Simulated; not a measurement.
The numbers below are computed, except where a source is named.
Exchange energies: the exact (Fock) value of the Kohn-Sham orbitals and density-functional approximations, as 100 (|E| - |E exact|)/|E exact|, negative where the magnitude is too small. Species: Tc [Kr] 4d5 5s2; Tb4+ [Xe] 4f7; H 1s1; No+ [Rn] 5f14 7s1. Code: a radial shooting solver on a logarithmic mesh with Libxc functionals. Model: non-relativistic Kohn-Sham, PBE, spin-polarised, spherical densities, point nucleus. Every spin shell is full or empty, so the densities are truly spherical. Functionals are evaluated on that one density, not self-consistently.

| functional | Tc | Tb4+ | H | No+ |
|---|---|---|---|---|
| exact (hartree) | -124.292 | -241.386 | -0.306825 | -511.626 |
| LDA | -5.15 | -4.21 | -14.03 | -3.36 |
| revPBE | -0.24 | -0.19 | -0.18 | -0.22 |
| PW91 | +0.03 | +0.10 | -1.35 | +0.08 |
| PW86 | -0.07 | -0.22 | +0.14 | -0.43 |
| WC | -0.89 | -0.65 | -3.67 | -0.52 |
| SOGGA | -2.38 | -1.94 | -6.21 | -1.59 |
| B86b | +0.04 | +0.08 | -0.70 | +0.02 |
| G96 | +0.35 | +0.50 | -0.09 | +0.52 |
| APBE | +0.38 | +0.35 | -0.08 | +0.24 |
| TPSS | -0.20 | -0.29 | +0.24 | -0.45 |
| revTPSS | -0.86 | -0.85 | +0.20 | -0.85 |

Time and hardware: 4 timed runs behind this took 0.07 to 0.4 s of wall time each, on one thread (processor not recorded).
